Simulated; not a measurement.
A set of 12 reactions (silylene extrusion), with CCSD(T)/CBS values in kJ/mol:

```
                                                reaction     ΔE
              `N[SiH](F)C[SiH3]` → `NC[SiH3]` + `F[SiH]`  387.6
              `CN[SiH](N)[SiH3]` → `CN[SiH3]` + `N[SiH]`  167.5
                        `B[SiH](F)CC` → `BF` + `CC[SiH]`  202.2
              `N[SiH2][SbH2]` → `[NH2][SbH2]` + `[SiH2]`  335.3
`[OH][GeH2][NH][SiH](O)F` → `[NH2][GeH2][OH]` + `O[Si]F`  240.7
               `O[SiH](Cl)C1=CN1` → `C1=CN1` + `O[Si]Cl`  173.0
                       `CN[SiH](C)S` → CH₃NH₂ + `C[Si]S`  226.1
                          `B[SiH](C)S` → `BC` + `[SiH]S`  138.1
                        `OB[SiH](O)F` → `OBF` + `O[SiH]`  156.9
             `CC(C)[Si](Cl)(Cl)Cl` → Cl₂ + `CC(C)[Si]Cl`  573.1
        `O[SiH](O)C[SiH](F)F` → `O[SiH](O)CF` + `F[SiH]`  502.7
                   `F[SiH2][InH2]` → `[InH3]` + `F[SiH]`  221.9
```

Program: an electronic-structure code. Geometries: PBE0-D4/def2-TZVP. ΔE: electronic, gas phase. CCSD(T)/CBS is the MP2 limit (def2-TZVPP, def2-QZVPP) plus CCSD(T) − MP2 in def2-TZVPP, frozen cores. This one scheme is used for every species. DFT in def2-TZVPP. B3LYP here is the variant with VWN-RPA as its local correlation; programs differ in this. Elements past krypton have def2 core potentials. For Ge, In, Sb outer-core shells are correlated without core-valence functions, which leaves a few kJ/mol of doubt a bond. Scalar relativity is left out up to krypton. One conformer a species, not always the lowest.

**Question.** Give the mean, mean absolute and largest difference (level minus CCSD(T)/CBS, kJ/mol) for: PBE-D4, PBE0-D4, B3LYP-D4, ωB97X-V, B2PLYP, PBE, r2SCAN, HF/def2-TZVPP, MP2/def2-TZVPP, SCS-MP2/def2-TZVPP, CCSD/def2-TZVPP, CCSD(T)/def2-TZVPP, HF/def2-QZVPP, SCS-MP2/def2-QZVPP. (An estimate is asked.)

**Answer.** Computed: 
```tsv
level	mean	mean absolute	largest
PBE-D4	-9.2	11.5	-25.1
PBE0-D4	6.5	6.7	16.6
B3LYP-D4	-10.9	10.9	-19.6
ωB97X-V	6.1	6.8	11.3
B2PLYP	-11.5	11.5	-16.0
PBE	-19.4	19.4	-39.8
r2SCAN	11.8	11.8	18.8
HF/def2-TZVPP	-13.5	13.5	-24.4
MP2/def2-TZVPP	12.3	12.3	34.1
SCS-MP2/def2-TZVPP	-0.6	4.1	10.6
CCSD/def2-TZVPP	-8.3	8.3	-14.3
CCSD(T)/def2-TZVPP	-6.7	6.7	-11.0
HF/def2-QZVPP	-13.4	13.4	-23.3
SCS-MP2/def2-QZVPP	3.7	4.4	12.6
```

The largest T1 diagnostic in the set is 0.016, for `[SiH]S` (customary mark 0.02).

CCSD(T)/CBS is a level of theory with its own doubt, and the functionals carry their triple-zeta basis error, so these figures describe this set and don't rank the functionals.

Wall-clock times of runs on species here (2 to 15 atoms): PBE-D4/def2-TZVPP single point (34 runs), 0.3 to 14 s each on 2 to 4 threads, plus one NVIDIA H100 GPU for 4 of the runs; wB97X-V/def2-TZVPP single point (34 runs), 0.7 to 22 s each on 2 to 4 threads, plus one NVIDIA H100 GPU for 4 of the runs; CCSD(T)/def2-TZVPP single point (34 runs), 0.35 s to 14 min each on 2 to 4 threads, plus one NVIDIA H100 GPU for 4 of the runs; PBE0-D4/def2-TZVP vibrational analysis (27 runs), 0.9 s to 5.8 min each on 2 to 4 threads, plus one NVIDIA H100 GPU for one of the runs. They ran on various AMD EPYC, Arm Neoverse and Intel Xeon processors (where recorded). Some hosts and some GPUs were shared, and the program was a development build.
